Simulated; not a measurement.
Species: U I. Configuration: [Rn] 5f3 7s2 7f1 (not the ground configuration).

All-electron calculation, scalar-relativistic Kohn-Sham, PBEsol, spin-polarised, spherical densities, point nucleus; open shells are filled with parallel spins first (spin-orbit coupling, left out, can overturn this in heavy ions). Program: a radial shooting solver on a logarithmic mesh with Libxc functionals.

Energy parts (Ry):
total: -55944.1956
kinetic: 65879.4751
electron-nucleus: -141675.6531
Hartree: 20781.8166
exchange-correlation: -929.8342

Orbitals (lengths in bohr, moments of r in powers of bohr; r(90%) holds 90 % of the orbital's charge):
[
 {"orbital": "1s up", "occ.": "1", "eigenvalue (Ry)": "-8531.679", "<r>": "0.01364", "<r^2>": "0.0002613", "<r^4>": "1.952e-07", "r(90%)": "0.0253"},
 {"orbital": "1s down", "occ.": "1", "eigenvalue (Ry)": "-8531.679", "<r>": "0.01364", "<r^2>": "0.0002613", "<r^4>": "1.952e-07", "r(90%)": "0.0253"},
 {"orbital": "2s up", "occ.": "1", "eigenvalue (Ry)": "-1595.580", "<r>": "0.05728", "<r^2>": "0.003906", "<r^4>": "0.00002676", "r(90%)": "0.0895"},
 {"orbital": "2s down", "occ.": "1", "eigenvalue (Ry)": "-1595.580", "<r>": "0.05728", "<r^2>": "0.003906", "<r^4>": "0.00002676", "r(90%)": "0.0895"},
 {"orbital": "2p up", "occ.": "3", "eigenvalue (Ry)": "-1324.878", "<r>": "0.05341", "<r^2>": "0.003497", "<r^4>": "0.00002442", "r(90%)": "0.0874"},
 {"orbital": "2p down", "occ.": "3", "eigenvalue (Ry)": "-1324.878", "<r>": "0.05341", "<r^2>": "0.003497", "<r^4>": "0.00002442", "r(90%)": "0.0874"},
 {"orbital": "3s up", "occ.": "1", "eigenvalue (Ry)": "-403.1754", "<r>": "0.1478", "<r^2>": "0.02503", "<r^4>": "0.0009447", "r(90%)": "0.217"},
 {"orbital": "3s down", "occ.": "1", "eigenvalue (Ry)": "-403.1566", "<r>": "0.1478", "<r^2>": "0.02503", "<r^4>": "0.0009447", "r(90%)": "0.217"},
 {"orbital": "3p up", "occ.": "3", "eigenvalue (Ry)": "-328.0766", "<r>": "0.1521", "<r^2>": "0.02687", "<r^4>": "0.001129", "r(90%)": "0.228"},
 {"orbital": "3p down", "occ.": "3", "eigenvalue (Ry)": "-328.0572", "<r>": "0.1521", "<r^2>": "0.02686", "<r^4>": "0.001129", "r(90%)": "0.228"},
 {"orbital": "3d up", "occ.": "5", "eigenvalue (Ry)": "-263.1364", "<r>": "0.1384", "<r^2>": "0.02237", "<r^4>": "0.0008716", "r(90%)": "0.214"},
 {"orbital": "3d down", "occ.": "5", "eigenvalue (Ry)": "-263.1212", "<r>": "0.1384", "<r^2>": "0.02237", "<r^4>": "0.0008715", "r(90%)": "0.214"},
 {"orbital": "4s up", "occ.": "1", "eigenvalue (Ry)": "-103.0437", "<r>": "0.3202", "<r^2>": "0.1156", "<r^4>": "0.01912", "r(90%)": "0.458"},
 {"orbital": "4s down", "occ.": "1", "eigenvalue (Ry)": "-103.0306", "<r>": "0.3202", "<r^2>": "0.1156", "<r^4>": "0.01912", "r(90%)": "0.458"},
 {"orbital": "4p up", "occ.": "3", "eigenvalue (Ry)": "-78.52454", "<r>": "0.3451", "<r^2>": "0.1351", "<r^4>": "0.02662", "r(90%)": "0.498"},
 {"orbital": "4p down", "occ.": "3", "eigenvalue (Ry)": "-78.51326", "<r>": "0.3451", "<r^2>": "0.1351", "<r^4>": "0.02662", "r(90%)": "0.498"},
 {"orbital": "4d up", "occ.": "5", "eigenvalue (Ry)": "-53.92486", "<r>": "0.3581", "<r^2>": "0.1475", "<r^4>": "0.03350", "r(90%)": "0.530"},
 {"orbital": "4d down", "occ.": "5", "eigenvalue (Ry)": "-53.91259", "<r>": "0.3581", "<r^2>": "0.1475", "<r^4>": "0.03348", "r(90%)": "0.530"},
 {"orbital": "4f up", "occ.": "7", "eigenvalue (Ry)": "-27.84555", "<r>": "0.3547", "<r^2>": "0.1473", "<r^4>": "0.03879", "r(90%)": "0.550"},
 {"orbital": "4f down", "occ.": "7", "eigenvalue (Ry)": "-27.82676", "<r>": "0.3546", "<r^2>": "0.1472", "<r^4>": "0.03871", "r(90%)": "0.550"},
 {"orbital": "5s up", "occ.": "1", "eigenvalue (Ry)": "-23.27142", "<r>": "0.6672", "<r^2>": "0.4974", "<r^4>": "0.3468", "r(90%)": "0.942"},
 {"orbital": "5s down", "occ.": "1", "eigenvalue (Ry)": "-23.20725", "<r>": "0.6663", "<r^2>": "0.4961", "<r^4>": "0.3449", "r(90%)": "0.940"},
 {"orbital": "5p up", "occ.": "3", "eigenvalue (Ry)": "-15.70296", "<r>": "0.7520", "<r^2>": "0.6345", "<r^4>": "0.5752", "r(90%)": "1.07"},
 {"orbital": "5p down", "occ.": "3", "eigenvalue (Ry)": "-15.61690", "<r>": "0.7507", "<r^2>": "0.6323", "<r^4>": "0.5712", "r(90%)": "1.07"},
 {"orbital": "5d up", "occ.": "5", "eigenvalue (Ry)": "-7.76440", "<r>": "0.8846", "<r^2>": "0.8885", "<r^4>": "1.195", "r(90%)": "1.29"},
 {"orbital": "5d down", "occ.": "5", "eigenvalue (Ry)": "-7.65393", "<r>": "0.8826", "<r^2>": "0.8849", "<r^4>": "1.186", "r(90%)": "1.29"},
 {"orbital": "5f up", "occ.": "3", "eigenvalue (Ry)": "-0.74082", "<r>": "1.445", "<r^2>": "2.578", "<r^4>": "14.76", "r(90%)": "2.34"},
 {"orbital": "5f down", "occ.": "0", "eigenvalue (Ry)": "-0.62455", "<r>": "1.482", "<r^2>": "2.747", "<r^4>": "17.77", "r(90%)": "2.43"},
 {"orbital": "6s up", "occ.": "1", "eigenvalue (Ry)": "-4.02691", "<r>": "1.466", "<r^2>": "2.397", "<r^4>": "8.214", "r(90%)": "2.08"},
 {"orbital": "6s down", "occ.": "1", "eigenvalue (Ry)": "-3.90365", "<r>": "1.472", "<r^2>": "2.420", "<r^4>": "8.400", "r(90%)": "2.09"},
 {"orbital": "6p up", "occ.": "3", "eigenvalue (Ry)": "-2.19446", "<r>": "1.799", "<r^2>": "3.638", "<r^4>": "19.66", "r(90%)": "2.59"},
 {"orbital": "6p down", "occ.": "3", "eigenvalue (Ry)": "-2.09749", "<r>": "1.817", "<r^2>": "3.714", "<r^4>": "20.63", "r(90%)": "2.62"},
 {"orbital": "7s up", "occ.": "1", "eigenvalue (Ry)": "-0.64851", "<r>": "3.661", "<r^2>": "14.97", "<r^4>": "327.1", "r(90%)": "5.24"},
 {"orbital": "7s down", "occ.": "1", "eigenvalue (Ry)": "-0.62586", "<r>": "3.716", "<r^2>": "15.42", "<r^4>": "346.6", "r(90%)": "5.32"},
 {"orbital": "7f up", "occ.": "1", "eigenvalue (Ry)": "-0.02866", "<r>": "27.47", "<r^2>": "858.3", "<r^4>": "991100", "r(90%)": "38.1"}
]

The highest occupied level is 7f up at -0.390 eV. The configuration is held as typed, so some empty levels lie below it. Spin moment in Bohr magnetons: 4.

Run time: the calculation behind this took 0.61 s of wall time on one thread (processor not recorded).
